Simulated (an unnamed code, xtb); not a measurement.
Species: sum formula MgO2H2 (charge 0, singlet). SMILES: [OH][Mg][OH]

Atoms: Mg1, O2, O3, H4, H5. Bonds: Mg1-O2, Mg1-O3, O2-H4, O3-H5.

Optimised bond lengths (Å) and angles (degrees) at several levels: GFN-FF with xtb; GFN1-xTB with xtb; GFN2-xTB with xtb; PBE/def2-TZVP with the unnamed code; PBE0/def2-TZVP with the unnamed code. All runs except GFN2-xTB started from the B3LYP-D3(BJ)/def2-TZVP geometry. With GFN-FF and PBE0 the angles barely moved from that start, so their agreement is not independent.

```
coordinate  GFN-FF  GFN1-xTB  GFN2-xTB  PBE/def2-TZVP  PBE0/def2-TZVP
----------  ------  --------  --------  -------------  --------------
Mg1-O2           ?     1.720     1.723          1.798           1.768
O2-H4            ?     0.955     0.952          0.961           0.948
O2-Mg1-O3    179.8     152.8     132.6          175.5           179.7
Mg1-O2-H4    154.7     138.2     128.0          140.4           154.5
```

Task: Some entries are withheld; supply them.

Result: 
- Mg1-O2, GFN-FF: 1.891
- O2-H4, GFN-FF: 0.973
